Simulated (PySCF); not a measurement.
**Computed structure and properties of [Pt(SH)(C2H4)]−**

System: [Pt(SH)(C2H4)]− (singlet); start: template (Cs). Method: PySCF 2.14.0, RKS B3LYP, Pt def2-SVP with ECP60, S def2-SVP, H def2-SVP, C def2-SVP; non-relativistic Hamiltonian with scalar-relativistic core potentials where named; density fitting; no spin-orbit coupling.

Input of the relaxation:

```python
mol = gto.M(atom='''
Pt     0.00000    -0.00512    -0.07264
S      0.00000    -0.00512     2.18836
H      0.00000     1.29488     2.51836
C      0.70000    -0.00512    -2.05254
C     -0.70000    -0.00512    -2.05254
H      1.25000    -0.92512    -2.25254
H      1.25000     0.91488    -2.25254
H     -1.25000    -0.92512    -2.25254
H     -1.25000     0.91488    -2.25254''',
    basis={'Pt': 'def2-SVP', 'S': 'def2-SVP', 'H': 'def2-SVP', 'C': 'def2-SVP'},
    ecp={'Pt': 'def2-SVP'},
    charge=-1, spin=0)
mf = dft.RKS(mol, xc='B3LYP')
mf.grids.atom_grid = (50, 194)
mf = mf.density_fit()  # fitting sets: Pt def2-universal-JKFIT, S def2-universal-JKFIT, H def2-universal-JKFIT, C def2-universal-JKFIT
mf.conv_tol = 1e-08; mf.max_cycle = 55
mf.kernel(dm0)  # dm0: converged density of the start geometry
# quasi-Newton relaxation in Cartesian coordinates to a largest gradient under 0.00045 Eh/bohr, steps kept in the point group
```

Run from Python with OMP_NUM_THREADS=2; the lines above give its settings. Where DIIS fails, smearing, a level shift and second-order steps follow.
It took 17 s on 2 threads of Arm Neoverse V2 (shared host), from the converged density of the start.

Course of the relaxation:

```tsv
step	energy above end (eV)	largest force component within the symmetry (eV/Å)
0	0.0657	0.745
1	0.0103	0.246
2	0.0011	0.100
3	0.0001	0.044
4	0.0000	0.014
5	0.0000	0.009
```

Relaxed geometry (Cs):

```xyz
9

Pt    0.0000    0.0138   -0.0617
S     0.0000   -0.0304    2.2611
H     0.0000    1.3056    2.5242
C     0.7130   -0.0049   -2.0334
C    -0.7130   -0.0049   -2.0334
H     1.2640   -0.9246   -2.2772
H     1.2620    0.9120   -2.2918
H    -1.2640   -0.9246   -2.2772
H    -1.2620    0.9120   -2.2918
```

| contact | Å |
| --- | --- |
| Pt1–S2 (SH) | 2.323 |
| Pt1–C4 (C2H4) | 2.097 |

On the finer grid (75, 302):

```
HOMO                                                          : -0.66 eV
LUMO                                                          : 4.30 eV
Dipole about the centre of mass                               : 2.56 D
Set of Mulliken populations of Pt1 outside the core potential : s 3.18, p 6.28, d 9.02, f 0.01
D3(BJ) dispersion energy (not in the energies)                : -0.389 eV
```

```csv
atom,Mulliken (e),Löwdin (e),spin (e)
Pt1,-0.50,-0.79,0.00
S2,-0.33,-0.05,0.00
H3,-0.01,-0.06,0.00
C4,-0.08,-0.09,0.00
C5,-0.08,-0.09,0.00
H6,0.00,0.02,0.00
H7,0.00,0.02,0.00
H8,0.00,0.02,0.00
H9,0.00,0.02,0.00
```

On the grid (50, 194), as all that follows. Harmonic modes: a minimum; lowest 102 cm⁻¹ (negative: unstable), highest 3138 cm⁻¹, zero-point energy 1.671 eV.

Taking off one SH (charge -1, singlet; the rest: singlet) in vacuum, both parts rigid, costs 3.58 eV; the small basis without counterpoise inflates it.

Rigid scan of SH along the line from its metal, all other atoms held (where the atom bridges, its other bond changes as well):

```json
{"distance to S2 (Å)": "2.02", "energy (eV)": "0.779"}
{"distance to S2 (Å)": "2.12", "energy (eV)": "0.290"}
{"distance to S2 (Å)": "2.22", "energy (eV)": "0.061"}
{"distance to S2 (Å)": "2.32", "energy (eV)": "0.000"}
{"distance to S2 (Å)": "2.42", "energy (eV)": "0.045"}
{"distance to S2 (Å)": "2.52", "energy (eV)": "0.156"}
{"distance to S2 (Å)": "2.72", "energy (eV)": "0.474"}
{"distance to S2 (Å)": "3.02", "energy (eV)": "1.004"}
{"distance to S2 (Å)": "3.42", "energy (eV)": "1.608"}
{"distance to S2 (Å)": "3.92", "energy (eV)": "2.139"}
```

Taking off one C2H4 (charge 0, singlet; the rest: singlet) in vacuum, both parts rigid, costs 2.80 eV; the small basis without counterpoise inflates it.

Rigid scan of C2H4 along the line from its metal, all other atoms held (where the atom bridges, its other bond changes as well):

distance to the ligand's centre (Å), energy (eV) and a bar:
```
     1.84      1.476 ################
     1.94      0.550 ######
     2.04      0.116 #
     2.14      0.000 
     2.24      0.082 #
     2.34      0.279 ###
     2.54      0.816 #########
     2.84      1.597 ##################
     3.24      2.290 ##########################
     3.74      2.684 ##############################
```

One start shape was tried, so this needn't be the lowest isomer.
